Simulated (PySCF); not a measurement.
Geometry (Å), atoms numbered from 1 in this order:
```xyz
13

Cu   -0.191    0.190   -2.782
N    -0.057    0.057   -0.876
C     0.771   -0.833   -0.308
C     0.895   -0.961    1.069
C     0.133   -0.137    1.893
C    -0.726    0.787    1.303
C    -0.792    0.852   -0.083
H     1.351   -1.462   -0.988
H     1.583   -1.701    1.484
H     0.208   -0.213    2.980
H    -1.344    1.455    1.905
H    -1.453    1.562   -0.585
Br   -0.348    0.351   -4.989
```

Geometry: PBE0-D3(BJ)/def2-SVP; GIAO shifts from PySCF, gas phase, non-relativistic, averaged over equivalent atoms.

At PBE/pcSseg-1 (pcSseg-2 on Cu) (241 basis functions, 3.3 min wall time on 1 thread of an Intel Xeon, shared host):
```csv
atoms,δ (ppm)
N2,275.1
C3/C7,151.2
C5,139.5
C4/C6,130.1
H8/H12,8.51
H10,7.63
H9/H11,7.31
Br13,-390.2
```

Shifts are taken against calculated references (same method and geometry level): 15N (σ = 265.06 ppm) vs NH3; 13C (σ = 180.03 ppm) and 1H (σ = 31.20 ppm) vs TMS; HBr for 79Br (σ = 2551.78 ppm).

Task: Estimate the result of repeating the calculation with B3LYP/pcSseg-1 (pcSseg-2 on Cu).

Result: 
```
 atoms  δ at B3LYP/pcSseg-1 (pcSseg-2 on Cu)  change
    N2                                 288.8   +13.7
 C3/C7                                 156.3    +5.1
    C5                                 144.9    +5.4
 C4/C6                                 131.8    +1.7
H8/H12                                  8.62   +0.11
   H10                                  7.82   +0.19
H9/H11                                  7.41   +0.10
  Br13                                -519.0  -128.8
```

Shifts are taken against calculated references (same method and geometry level): 15N (σref 263.54) against NH3; 13C (σref 179.24) and 1H (σref 31.38) vs TMS; HBr for 79Br (σref 2544.71).

The largest change is at Br13 (bromine bonded to Cu). Cost: 241 basis functions, 2.1 min wall time on 1 thread of an Intel Xeon, shared host. The order of the carbon signals is the same at both levels.

Relativistic effects, spin–orbit coupling among them, are left out; they matter for Br and for the light atoms bonded to it. Experimental scales use liquid or dissolved standards, which lie at an offset from isolated NH3 (liquid NH3: subtract about 20 ppm). Unscaled 15N shifts of sp2 nitrogen come out 20 to 40 ppm too high even then.
